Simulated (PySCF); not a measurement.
C10H9NS, SMILES Cc1ccsc1-c1cccnc1. Atoms are numbered in the order given.

```xyz
21

C     -1.7839    -1.3104     1.5748
C     -1.7700    -0.3439     0.4313
C     -2.9617     0.1986    -0.1385
C     -2.7276     1.0938    -1.1463
S     -1.0509     1.2958    -1.4289
C     -0.6365     0.1676    -0.1770
C      0.7747    -0.1061     0.1030
C      1.7414     0.9101     0.0950
C      3.0667     0.5930     0.3644
C      3.3908    -0.7343     0.6448
N      2.4922    -1.7149     0.6459
C      1.2298    -1.4090     0.3746
H     -2.6265    -1.0969     2.2488
H     -0.8566    -1.2610     2.1624
H     -1.9016    -2.3506     1.2284
H     -3.9629    -0.0670     0.2054
H     -3.4559     1.6432    -1.7411
H      1.4432     1.9421    -0.1086
H      3.8393     1.3647     0.3684
H      4.4251    -1.0161     0.8735
H      0.5215    -2.2437     0.3467
```
Charge 0, spin multiplicity 1.

Coordinates come from a PBE0-D3(BJ)/def2-SVP optimisation. One conformer was computed; it need not be the lowest.

Two levels are set side by side: PBE/pcSseg-1 (PySCF) and HF/pcSseg-1 (PySCF). GIAO shifts against H2S (³³S), NH3 (¹⁵N), TMS (¹H), TMS (¹³C) at the same level; non-relativistic, no solvent, atoms listed together averaged. Differences are taken from unrounded values.

```json
[
 {"quantity": "δ(¹³C) of C1 (ppm)", "HF": "17.0"},
 {"quantity": "δ(¹³C) of C2 (ppm)", "HF": "141.2"},
 {"quantity": "δ(¹³C) of C3 (ppm)", "HF": "138.1"},
 {"quantity": "δ(¹³C) of C4 (ppm)", "HF": "140.4"},
 {"quantity": "δ(³³S) of S5 (ppm)", "HF": "381.4"},
 {"quantity": "δ(¹³C) of C6 (ppm)", "HF": "146.8"},
 {"quantity": "δ(¹³C) of C7 (ppm)", "HF": "135.8"},
 {"quantity": "δ(¹³C) of C8 (ppm)", "HF": "149.3"},
 {"quantity": "δ(¹³C) of C9 (ppm)", "HF": "128.9"},
 {"quantity": "δ(¹³C) of C10 (ppm)", "HF": "159.7"},
 {"quantity": "δ(¹⁵N) of N11 (ppm)", "HF": "368.7"},
 {"quantity": "δ(¹³C) of C12 (ppm)", "HF": "162.4"},
 {"quantity": "δ(¹H) of H16 (ppm)", "HF": "7.37"},
 {"quantity": "δ(¹H) of H17 (ppm)", "HF": "7.65"},
 {"quantity": "δ(¹H) of H18 (ppm)", "HF": "8.38"},
 {"quantity": "δ(¹H) of H19 (ppm)", "HF": "7.63"},
 {"quantity": "δ(¹H) of H20 (ppm)", "HF": "9.12"},
 {"quantity": "δ(¹H) of H21 (ppm)", "HF": "9.23"}
]
```

### Question
What does PBE give, and how far is it from HF? (The exact figures need the calculation; the answer reports its results.)

### Answer

```
quantity               PBE  PBE minus HF
-------------------  -----  ------------
δ(¹³C) of C1 (ppm)    19.0           2.0
δ(¹³C) of C2 (ppm)   138.6          -2.7
δ(¹³C) of C3 (ppm)   136.3          -1.9
δ(¹³C) of C4 (ppm)   130.9          -9.5
δ(³³S) of S5 (ppm)   455.4          73.9
δ(¹³C) of C6 (ppm)   143.7          -3.0
δ(¹³C) of C7 (ppm)   135.6          -0.2
δ(¹³C) of C8 (ppm)   139.9          -9.4
δ(¹³C) of C9 (ppm)   128.5          -0.4
δ(¹³C) of C10 (ppm)  152.7          -7.1
δ(¹⁵N) of N11 (ppm)  359.6          -9.1
δ(¹³C) of C12 (ppm)  154.3          -8.1
δ(¹H) of H16 (ppm)    7.25         -0.11
δ(¹H) of H17 (ppm)    7.29         -0.36
δ(¹H) of H18 (ppm)    7.82         -0.56
δ(¹H) of H19 (ppm)    7.43         -0.20
δ(¹H) of H20 (ppm)    8.90         -0.22
δ(¹H) of H21 (ppm)    8.98         -0.25
```

Rough cost on one machine, each run with all the roots and properties that it gave: HF against PBE within a factor of 2.
